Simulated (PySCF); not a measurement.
Bi(CH3)2F3 at several levels of theory

Computed with PySCF 2.14.0 (density fitting, no spin-orbit coupling) at the geometry relaxed with PBE:

```xyz
12
Bi(CH3)2F3 (singlet)
Bi    0.0000    0.0000    0.0000
C     0.0000    0.0000    2.2559
H    -0.7803    0.7340    2.5184
H    -0.2455   -1.0428    2.5184
H     1.0258    0.3087    2.5184
C     0.0000    0.0000   -2.2559
H    -0.7803    0.7340   -2.5184
H     1.0258    0.3087   -2.5184
H    -0.2455   -1.0428   -2.5184
F     2.0060    0.5872    0.0000
F    -1.5115    1.4436    0.0000
F    -0.4944   -2.0308    0.0000
```

```json
{"level": "PBE", "basis": "Bi def2-SVP with ECP60, C def2-SVP, H def2-SVP, F def2-SVP", "state": "singlet", "HOMO (eV)": "-7.27", "gap (eV)": "3.56", "charge on Bi1 (e)": "1.11", "dipole about the centre of mass (D)": "0.00", "largest force component (eV/Å)": "0.01"}
{"level": "M06-L", "basis": "the same", "state": "singlet", "HOMO (eV)": "-7.66", "gap (eV)": "3.94", "charge on Bi1 (e)": "1.49", "dipole about the centre of mass (D)": "0.00", "largest force component (eV/Å)": "0.32"}
{"level": "r2SCAN", "basis": "the same", "state": "singlet", "HOMO (eV)": "-7.65", "gap (eV)": "3.96", "charge on Bi1 (e)": "1.27", "dipole about the centre of mass (D)": "0.00", "largest force component (eV/Å)": "0.33"}
{"level": "HF", "basis": "the same", "state": "singlet", "HOMO (eV)": "-12.20", "gap (eV)": "12.73", "charge on Bi1 (e)": "1.73", "dipole about the centre of mass (D)": "0.00", "largest force component (eV/Å)": "0.68"}
{"level": "PBE", "basis": "Bi def2-TZVP with ECP60, C def2-TZVP, H def2-TZVP, F def2-TZVP", "state": "singlet", "HOMO (eV)": "-7.71", "gap (eV)": "3.73", "charge on Bi1 (e)": "1.35", "dipole about the centre of mass (D)": "0.00", "largest force component (eV/Å)": "0.30"}
{"level": "PBE", "basis": "Bi x2c-SVPall, C x2c-SVPall, H x2c-SVPall, F x2c-SVPall", "state": "singlet", "HOMO (eV)": "-7.27", "gap (eV)": "3.57", "charge on Bi1 (e)": "1.21", "dipole about the centre of mass (D)": "0.00", "largest force component (eV/Å)": "0.33"}
```

Charges are Mulliken's, which hang on the basis. The relaxation used the grid (50, 194), these runs (75, 302) or, all-electron (x2c bases, spin-free X2C Hamiltonian), (99, 590).

Task: What does wB97X with Bi def2-SVP with ECP60, C def2-SVP, H def2-SVP, F def2-SVP give here?

Result: state singlet, HOMO (eV) -10.96, gap (eV) 9.95, charge on Bi1 (e) 1.31, dipole about the centre of mass (D) 0.00, largest force component (eV/Å) 0.69. Time: 16 s on 2 threads of AMD EPYC 7R43 64-Core Processor (Zen 3), with other jobs on the host, from an already converged density.

In the first row's basis the gap widens with exact exchange: 3.6 to 4.0 eV for PBE, M06-L, r2SCAN (none); 10.0 to 12.7 eV for wB97X, Hartree–Fock (rising or full at long range).

No frequency check is given that shows the relaxed geometry to be a minimum, and it was reached by following one of several unstable modes of a saddle point.
